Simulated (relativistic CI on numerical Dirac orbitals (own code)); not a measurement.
## Calculated levels, Hs⁴⁸⁺

Calculated at this level of theory: Dirac-Coulomb-Breit CI, separate exchange-only KLI orbitals for each configuration, a model potential for QED, unscaled Slater integrals (own radial code, finite nucleus).

Configurations in the expansion (outside the closed core [Ar] 3d10 4s2): 4p6.4d10.4f14, 4p6.4d10.4f13.5s, 4p6.4d10.4f12.5s2, 4p6.4d10.4f13.5p, 4p6.4d10.4f12.5s.5p, 4p6.4d9.4f14.5s, 4p6.4d10.4f13.5d, 4p6.4d9.4f13.5s2, 4p6.4d10.4f12.5p2, 4p6.4d10.4f12.5s.5d, 4p6.4d10.4f13.5f, 4p6.4d9.4f13.5s.5p, 4p6.4d10.4f12.5p.5d, 4p6.4d9.4f14.5p, 4p6.4d10.4f13.6s, 4p6.4d10.4f13.5g, 4p6.4d8.4f14.5s2, 4p6.4d9.4f13.5p2, 4p6.4d9.4f13.5s.5d, 4p6.4d10.4f12.5d2, 4p6.4d10.4f13.6p, 4p5.4d10.4f13.5s2, 4p6.4d9.4f14.5d, 4p5.4d10.4f14.5s, 4p6.4d8.4f14.5s.5p, 4p6.4d10.4f13.6d, 4p6.4d9.4f13.5p.5d, 4p5.4d10.4f13.5s.5p, 4p6.4d9.4f14.5f, 4p6.4d10.4f13.6f, 4p6.4d8.4f14.5p2, 4p6.4d8.4f14.5s.5d, 4p6.4d10.4f13.7s, 4p6.4d9.4f13.5d2, 4p5.4d10.4f14.5p, 4p6.4d9.4f14.6s. Levels of other configurations are missing.

| No. | Configuration | Term | J | E (10³ cm⁻¹) | % | Next component (%) | Landé g |
| --- | --- | --- | --- | --- | --- | --- | --- |
| 1 | 4p6.4d10.4f14 | 1S | 0 | 0.0 | 100 |  |  |
| 2 | 4p6.4d10.4f13.5s | 3F° | 4 | 2910.7 | 100 |  | 1.242 |
| 3 | 4p6.4d10.4f13.5s | 1F° | 3 | 2920.2 | 54 | 46 3F° | 1.030 |
| 4 | 4p6.4d10.4f13.5s | 3F° | 2 | 3158.1 | 100 |  | 0.656 |
| 5 | 4p6.4d10.4f13.5s | 3F° | 3 | 3166.0 | 54 | 46 1F° | 1.036 |
| 6 | 4p6.4d10.4f13.5p | 3D | 3 | 3757.3 | 56 | 29 3F | 1.198 |
| 7 | 4p6.4d10.4f13.5p | 3G | 4 | 3764.1 | 42 | 33 1G | 1.073 |
| 8 | 4p6.4d10.4f13.5p | 3G | 3 | 4005.9 | 74 | 18 1F | 0.814 |
| 9 | 4p6.4d10.4f13.5p | 3F | 2 | 4020.2 | 43 | 33 1D | 0.884 |
| 10 | 4p6.4d10.4f13.5p | 3G | 5 | 5546.1 | 100 |  | 1.193 |
| 11 | 4p6.4d10.4f13.5p | 1D | 2 | 5547.8 | 54 | 43 3D | 1.052 |
| 12 | 4p6.4d10.4f13.5p | 1F | 3 | 5563.7 | 43 | 40 3D | 1.133 |
| 13 | 4p6.4d10.4f13.5p | 3F | 4 | 5581.2 | 72 | 24 1G | 1.174 |
| 14 | 4p6.4d10.4f13.5p | 3D | 1 | 5776.4 | 100 |  | 0.487 |
| 15 | 4p6.4d10.4f13.5p | 3G | 4 | 5801.3 | 54 | 42 1G | 1.029 |
| 16 | 4p6.4d10.4f13.5p | 3F | 2 | 5812.1 | 54 | 34 3D | 0.868 |
| 17 | 4p6.4d10.4f13.5p | 3F | 3 | 5826.0 | 49 | 25 1F | 0.987 |
| 18 | 4p6.4d10.4f12.5s2 | 3H | 6 | 5916.0 | 92 | 7 1I | 1.146 |
| 19 | 4p6.4d10.4f12.5s2 | 3F | 4 | 5931.5 | 60 | 36 1G | 1.134 |
| 20 | 4p6.4d10.4f12.5s2 | 1D | 2 | 5993.8 | 53 | 29 3P | 1.074 |
| 21 | 4p6.4d10.4f12.5s2 | 3P | 0 | 6095.3 | 57 | 43 1S |  |
| 22 | 4p6.4d10.4f12.5s2 | 3H | 5 | 6156.2 | 100 |  | 1.024 |
| 23 | 4p6.4d10.4f12.5s2 | 1G | 4 | 6176.5 | 38 | 36 3F | 1.031 |
| 24 | 4p6.4d10.4f12.5s2 | 3F | 3 | 6182.1 | 100 |  | 1.075 |
| 25 | 4p6.4d10.4f12.5s2 | 3P | 2 | 6237.0 | 57 | 39 3F | 1.148 |
| 26 | 4p6.4d10.4f12.5s2 | 1I | 6 | 6249.6 | 92 | 7 3H | 1.003 |
| 27 | 4p6.4d10.4f12.5s2 | 3P | 1 | 6274.3 | 99 |  | 1.493 |
| 28 | 4p6.4d10.4f12.5s2 | 3H | 4 | 6414.3 | 70 | 26 1G | 0.857 |
| 29 | 4p6.4d10.4f12.5s2 | 1D | 2 | 6467.4 | 43 | 42 3F | 0.918 |
| 30 | 4p6.4d10.4f12.5s2 | 1S | 0 | 6597.2 | 57 | 43 3P |  |
| 31 | 4p6.4d10.4f12.5s.5p | 5G° | 6 | 6667.7 | 38 | 20 5H° | 1.191 |
| 32 | 4p6.4d10.4f12.5s.5p | 3G° | 4 | 6684.9 | 22 | 19 3F° | 1.179 |
| 33 | 4p6.4d10.4f12.5s.5p | 3I° | 7 | 6726.9 | 46 | 27 5H° | 1.174 |
| 34 | 4p6.4d10.4f12.5s.5p | 3H° | 6 | 6731.8 | 27 | 24 3I° | 1.108 |
| 35 | 4p6.4d10.4f12.5s.5p | 3G° | 5 | 6733.5 | 40 | 22 3H° | 1.117 |
| 36 | 4p6.4d10.4f12.5s.5p | 3G° | 5 | 6743.4 | 39 | 17 5F° | 1.181 |
| 37 | 4p6.4d10.4f12.5s.5p | 3F° | 4 | 6746.7 | 25 | 20 1G° | 1.100 |
| 38 | 4p6.4d10.4f12.5s.5p | 3F° | 3 | 6747.0 | 24 | 24 3D° | 1.077 |
| 39 | 4p6.4d10.4f12.5s.5p | 3D° | 2 | 6748.2 | 27 | 26 3F° | 1.109 |
| 40 | 4p6.4d10.4f13.5d | 3P° | 2 | 6798.6 | 61 | 29 3D° | 1.337 |
| 41 | 4p6.4d10.4f12.5s.5p | 3D° | 1 | 6806.1 | 41 | 20 3P° | 0.911 |
| 42 | 4p6.4d10.4f12.5s.5p | 3F° | 3 | 6807.2 | 27 | 27 3D° | 1.176 |
| 43 | 4p6.4d10.4f12.5s.5p | 3F° | 2 | 6808.1 | 25 | 22 1D° | 1.083 |
| 44 | 4p6.4d10.4f13.5d | 3H° | 5 | 6825.1 | 49 | 40 1H° | 1.029 |
| 45 | 4p6.4d10.4f13.5d | 3F° | 3 | 6839.2 | 42 | 38 3D° | 1.142 |
| 46 | 4p6.4d10.4f12.5s.5p | 3P° | 0 | 6849.8 | 61 | 34 5D° |  |
| 47 | 4p6.4d10.4f13.5d | 3G° | 4 | 6851.4 | 45 | 25 3F° | 1.067 |
| 48 | 4p6.4d9.4f14.5s | 3D | 3 | 6888.4 | 100 |  | 1.325 |
| 49 | 4p6.4d9.4f14.5s | 1D | 2 | 6905.0 | 58 | 41 3D | 1.059 |
| 50 | 4p6.4d10.4f12.5s.5p | 3P° | 1 | 6908.5 | 40 | 19 5D° | 1.380 |
| 51 | 4p6.4d10.4f12.5s.5p | 5I° | 5 | 6912.6 | 27 | 20 5H° | 1.019 |
| 52 | 4p6.4d10.4f12.5s.5p | 3G° | 4 | 6930.1 | 24 | 15 3H° | 1.030 |
| 53 | 4p6.4d10.4f12.5s.5p | 5G° | 3 | 6936.3 | 29 | 24 5F° | 1.085 |
| 54 | 4p6.4d10.4f12.5s.5p | 5I° | 6 | 6969.4 | 31 | 29 3I° | 1.073 |
| 55 | 4p6.4d10.4f12.5s.5p | 3H° | 5 | 6972.8 | 27 | 21 3I° | 1.039 |
| 56 | 4p6.4d10.4f12.5s.5p | 3G° | 4 | 6980.2 | 28 | 20 3H° | 0.974 |
| 57 | 4p6.4d10.4f12.5s.5p | 5F° | 2 | 6982.7 | 23 | 21 3D° | 1.129 |
| 58 | 4p6.4d10.4f12.5s.5p | 3G° | 5 | 6992.4 | 28 | 21 3H° | 1.095 |
| 59 | 4p6.4d10.4f12.5s.5p | 1G° | 4 | 6993.8 | 20 | 20 3F° | 1.023 |
| 60 | 4p6.4d10.4f12.5s.5p | 3G° | 3 | 6997.9 | 26 | 26 3F° | 1.004 |
| 61 | 4p6.4d10.4f12.5s.5p | 5G° | 4 | 6999.8 | 30 | 25 3F° | 1.158 |
| 62 | 4p6.4d10.4f12.5s.5p | 3G° | 3 | 7001.8 | 27 | 18 3F° | 1.038 |
| 63 | 4p6.4d10.4f12.5s.5p | 3K° | 6 | 7008.1 | 39 | 30 3I° | 0.993 |
| 64 | 4p6.4d10.4f12.5s.5p | 3F° | 2 | 7011.1 | 29 | 23 3D° | 1.062 |
| 65 | 4p6.4d10.4f12.5s.5p | 5D° | 1 | 7023.4 | 42 | 28 5P° | 1.627 |
| 66 | 4p6.4d10.4f12.5s.5p | 3D° | 3 | 7054.5 | 29 | 20 5D° | 1.214 |
| 67 | 4p6.4d10.4f12.5s.5p | 3D° | 2 | 7055.3 | 25 | 15 5G° | 1.114 |
| 68 | 4p6.4d10.4f12.5s.5p | 3P° | 1 | 7060.2 | 32 | 19 3D° | 1.099 |
| 69 | 4p6.4d10.4f12.5s.5p | 3K° | 7 | 7063.8 | 38 | 30 3I° | 1.050 |
| 70 | 4p6.4d10.4f12.5s.5p | 3H° | 6 | 7065.2 | 38 | 29 3K° | 1.025 |

Energies count from the lowest computed level; ° marks odd parity.

The mean weight of the leading LS term, summed over parents, in these 70 levels is 50 %, and that of the leading jj configuration (from the same eigenvectors) 99 %, so jj coupling describes them better and the LS labels are nominal.

At this charge energies of transitions that change n are usually good to better than 1 %, and those within a shell (Δn = 0) to a few per cent.

LS names give the leading component of a level, which can be under half, so a name can repeat, a term be missing and a line seem to break the LS rules.

Cost: the run behind this took 6.5 s (wall time) on one thread (processor not recorded).
